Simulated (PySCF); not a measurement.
**PAt: frontier orbitals**

PBE0 at R = 2.508 Å; basis P def2-SVPD, At def2-SVPD with ECP60; scalar-relativistic core potentials; PySCF 2.14. State: quintet, unpaired electrons σ ↑, π ↑↑↑, a second solution, started from another occupation. Only the outer orbitals are listed, counted within each symmetry, core potentials removing the inner ones.

| spin | orbital | occ. | ε (eV) | on P (%) | main shells (%) |
| --- | --- | --- | --- | --- | --- |
| α | 7σ | 1 | -23.19 | 7 | 92 At s |
| α | 8σ | 1 | -16.48 | 87 | 86 P s |
| α | 4π | 1 | -10.22 | 11 | 89 At p, 10 P p |
| α | 9σ | 1 | -9.89 | 45 | 54 At p, 33 P p, 11 P s |
| α | 4π | 1 | -9.26 | 19 | 81 At p, 18 P p |
| α | 5π | 1 | -6.83 | 86 | 86 P p, 11 At p |
| α | 5π | 1 | -6.53 | 78 | 79 P p, 18 At p |
| α | 10σ | 1 | -3.96 | 58 | 54 P p, 32 At p |
| α | 11σ | 0 | -0.05 | 8 | 82 At s, 8 At d |
| α | 6π | 0 | 0.69 | 0 | 96 At p |
| β | 7σ | 1 | -21.89 | 6 | 94 At s |
| β | 8σ | 1 | -13.61 | 78 | 77 P s, 17 At p |
| β | 4π | 1 | -8.36 | 5 | 94 At p |
| β | 9σ | 1 | -8.25 | 45 | 55 At p, 24 P p, 20 P s |
| β | 4π | 0 | -6.37 | 7 | 93 At p |
| β | 5π | 0 | -2.28 | 83 | 82 P p, 11 At d |
| β | 5π | 0 | -2.21 | 82 | 81 P p, 11 At d |

Which are the highest filled and the lowest empty level, where do they sit, and how wide is the gap?

Highest filled α 10σ at -3.96 eV (in %: 54 P p, 32 At p); lowest empty β 4π at -6.37 eV (in %: 93 At p); the gap at PBE0 is -2.41 eV.

| Property | Result |
| --- | --- |
| bond order (Mayer) | 0.76 |
| ⟨S²⟩ | 6.004 |
| charge on P (Mulliken, basis-dependent) | -0.26 |
| charge on P (Löwdin, basis-dependent) | -0.20 |
| dipole moment (positive dipole means P(−)At(+)) | 1.68 D |

These are scalar-relativistic numbers at best; spin–orbit coupling would shift them, the dissociation energy most. Counting both spins, an empty level lies below a filled one in this solution, because spin and occupation are held.
